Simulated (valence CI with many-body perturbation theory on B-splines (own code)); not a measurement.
E1 transitions of Db XXV

Computed by configuration interaction combined with many-body perturbation theory (CI+MBPT): three valence electrons over a frozen Dirac-Fock core [Xe] 4f14 5d10, radial functions for each j: 8 s, 8 p, 9 d, 9 f, 6 g, 3 h, 2 i, with the one-electron correlation potential Σ1 (screened to all orders), the two-electron term Σ2, the three-electron term Σ3, Breit, model QED; selected single and double excitations, second order for the rest (own B-spline code, finite nucleus).

No measured spectrum was set against this ion. As an estimate, terms of the open shell hold to a few per cent of their energy, and close levels can change places; configurations with another count of f electrons can be misplaced by thousands of cm⁻¹. Core correlation moves these levels by up to 13000 cm⁻¹, and in measured spectra 5 to 20 % of such shifts remained as error; rates that hang on mixing are uncertain with them. The start configuration was taken from a lighter ion of the sequence.

Lines 101 to 150 of 225 in falling wavelength, among levels below 238980 cm⁻¹, chosen from the strongest by gf and those to the six lowest levels. Wavelengths and rates use the calculated energies, so an error of 2000 cm⁻¹ moves a line at 1105 Å by 2.2 % and its rate by three times that or more. Electric multipoles are in the length gauge, E1 and E2 with the static RPA response of the core. Weak lines are less certain than strong ones. Lines between different terms over intervals too small for the method are left out, as are lines whose strength nearly cancels. Where a level lies close to another of its J and parity, the split of strength between their lines is uncertain. The highest levels of a list are the least certain.

Levels are named by their leading jj configuration (3d3/2^4 stands for four electrons in 3d with j = 3/2), which in mixed levels can hold well under half, so a name can repeat and another be missing. Letters in brackets count levels of one name in rising energy.

```tsv
λ vac (Å)	Upper	Lower	A (s⁻¹)	log gf	Branch %
1105	(5f5/2 5f7/2^2) J=5/2 [a]	(5f5/2 5f7/2 6s) J=5/2 [b]	1.87e+04	-4.69	5.5
1096	(5f7/2^2 6s) J=7/2	(5f7/2 6s^2) J=7/2	2.57e+04	-4.43	23.3
1093	(5f5/2^2 5f7/2) J=5/2 [a]	(5f5/2^2 6s) J=5/2	1.13e+05	-3.92	60.4
1091	(5f5/2^2 5f7/2) J=3/2 [a]	(5f5/2^2 6s) J=5/2	2.81e+04	-4.70	24.0
1081	(5f5/2^3) J=5/2	(5f5/2^2 6s) J=7/2	3.34e+03	-5.45	3.6
1079	(5f5/2 5f7/2^2) J=7/2 [a]	(5f5/2 5f7/2 6s) J=7/2 [b]	1.52e+04	-4.67	3.3
1071	(5f5/2 5f7/2^2) J=11/2 [b]	(5f5/2 5f7/2 6s) J=11/2 [b]	5.20e+04	-3.97	9.7
1070	(5f5/2^2 5f7/2) J=9/2 [b]	(5f5/2 5f7/2 6s) J=11/2 [a]	9.66e+04	-3.78	32.8
1070	(5f7/2^3) J=15/2	(5f7/2^2 6s) J=13/2	4.27e+04	-3.93	63.9
1069	(5f5/2^2 5f7/2) J=7/2 [a]	(5f5/2^2 6s) J=5/2	3.50e+03	-5.32	3.2
1051	(5f5/2 5f7/2^2) J=7/2 [a]	(5f5/2 5f7/2 6s) J=5/2 [a]	8.34e+04	-3.96	18.0
1041	(5f5/2^2 5f7/2) J=9/2 [a]	(5f5/2^2 6s) J=9/2	8.86e+03	-4.84	12.7
1035	(5f7/2^3) J=9/2	(5f7/2^2 6s) J=9/2	1.95e+05	-3.51	21.4
1028	(5f5/2 5f7/2^2) J=13/2 [b]	(5f5/2 5f7/2 6s) J=11/2 [b]	2.70e+05	-3.22	50.0
1024	(5f5/2^2 5f7/2) J=5/2 [a]	(5f5/2^2 6s) J=3/2	1.51e+04	-4.85	8.0
1022	(5f5/2^2 5f7/2) J=3/2 [a]	(5f5/2^2 6s) J=3/2	5.84e+03	-5.44	5.0
1012	(5f5/2 5f7/2^2) J=11/2 [a]	(5f5/2 5f7/2 6s) J=9/2 [b]	3.34e+04	-4.21	33.1
1012	(5f5/2 5f7/2^2) J=5/2 [b]	(5f5/2 5f7/2 6s) J=3/2 [b]	1.28e+05	-3.93	12.2
1011	(5f5/2 5f7/2^2) J=3/2 [a]	(5f5/2 5f7/2 6s) J=5/2 [a]	3.60e+04	-4.66	8.1
1010	(5f5/2 5f7/2^2) J=9/2 [c]	(5f7/2^2 6s) J=11/2	1.17e+04	-4.75	1.0
1004	(5f5/2 5f7/2^2) J=9/2 [c]	(5f7/2^2 6s) J=7/2	2.62e+04	-4.40	2.3
989.4	(5f5/2 5f7/2^2) J=7/2 [c]	(5f7/2^2 6s) J=9/2	2.41e+05	-3.55	13.3
980.5	(5f5/2 5f7/2 6s) J=3/2 [a]	(5f5/2 6s^2) J=5/2	1.16e+05	-4.17	99.4
979.6	(5f5/2 5f7/2 6s) J=5/2 [b]	(5f5/2 6s^2) J=5/2	5.50e+03	-5.32	29.2
979.1	(5f5/2^2 5f7/2) J=7/2 [b]	(5f5/2^2 6s) J=5/2	3.57e+04	-4.39	46.2
978.0	(5f7/2^3) J=11/2	(5f7/2^2 6s) J=11/2	1.40e+05	-3.62	13.6
976.2	(5f7/2^2 6s) J=5/2	(5f7/2 6s^2) J=7/2	1.05e+05	-4.04	35.6
974.2	(5f5/2 5f7/2^2) J=3/2 [b]	(5f5/2 5f7/2 6s) J=5/2 [b]	1.50e+05	-4.07	7.4
968.9	(5f5/2 5f7/2^2) J=9/2 [a]	(5f5/2 5f7/2 6s) J=9/2 [a]	1.81e+04	-4.59	11.0
967.6	(5f5/2 5f7/2^2) J=5/2 [a]	(5f5/2 5f7/2 6s) J=7/2 [b]	3.16e+04	-4.57	9.2
966.1	(5f5/2 5f7/2^2) J=11/2 [b]	(5f5/2 5f7/2 6s) J=13/2	1.71e+04	-4.54	3.2
960.9	(5f5/2 5f7/2^2) J=7/2 [a]	(5f5/2 5f7/2 6s) J=7/2 [a]	2.73e+04	-4.52	5.9
960.7	(5f5/2^2 5f7/2) J=9/2 [a]	(5f5/2^2 6s) J=7/2	1.17e+04	-4.79	16.7
946.9	(5f5/2 5f7/2^2) J=7/2 [a]	(5f5/2 5f7/2 6s) J=9/2 [a]	2.75e+04	-4.53	6.0
944.6	(5f5/2 5f7/2^2) J=5/2 [a]	(5f5/2 5f7/2 6s) J=5/2 [a]	3.00e+04	-4.62	8.8
942.5	(5f5/2 5f7/2^2) J=9/2 [b]	(5f5/2 5f7/2 6s) J=7/2 [b]	3.41e+04	-4.34	7.0
939.1	(5f5/2 5f7/2^2) J=7/2 [b]	(5f5/2 5f7/2 6s) J=7/2 [b]	3.89e+04	-4.39	9.6
923.5	(5f5/2 5f7/2^2) J=5/2 [b]	(5f5/2 5f7/2 6s) J=5/2 [b]	2.41e+04	-4.73	2.3
922.7	(5f5/2 5f7/2^2) J=5/2 [b]	(5f5/2 5f7/2 6s) J=3/2 [a]	6.38e+04	-4.31	6.1
917.4	(5f5/2 5f7/2^2) J=7/2 [b]	(5f5/2 5f7/2 6s) J=5/2 [a]	4.65e+04	-4.33	11.4
908.7	(5f7/2^3) J=11/2	(5f7/2^2 6s) J=13/2	1.57e+05	-3.63	15.2
908.0	(5f5/2 5f7/2^2) J=9/2 [b]	(5f5/2 5f7/2 6s) J=9/2 [b]	1.54e+05	-3.72	31.6
906.0	(5f5/2^2 5f7/2) J=3/2 [b]	(5f5/2^2 6s) J=5/2	3.14e+05	-3.81	71.1
904.9	(5f5/2 5f7/2^2) J=7/2 [b]	(5f5/2 5f7/2 6s) J=9/2 [b]	1.64e+05	-3.79	40.2
904.1	(5f5/2^2 5f7/2) J=5/2 [b]	(5f5/2^2 6s) J=5/2	1.36e+00	-9.00	0.0
900.0	(5f5/2^2 5f7/2) J=5/2 [a]	(5f5/2^2 6s) J=7/2	4.81e+03	-5.46	2.6
896.4	(5f5/2 5f7/2 6s) J=3/2 [b]	(5f5/2 6s^2) J=5/2	2.03e+05	-4.01	99.6
884.6	(5f5/2 5f7/2^2) J=11/2 [b]	(5f5/2 5f7/2 6s) J=9/2 [b]	2.01e+05	-3.55	37.5
884.1	(5f7/2^3) J=11/2	(5f7/2^2 6s) J=9/2	3.70e+04	-4.28	3.6
884.0	(5f5/2^2 5f7/2) J=7/2 [a]	(5f5/2^2 6s) J=7/2	4.66e+03	-5.36	4.3
```

Run time: the calculation behind this took 2.9 min of wall time on one thread of Arm Neoverse V1. The host was shared, so the time is rough.
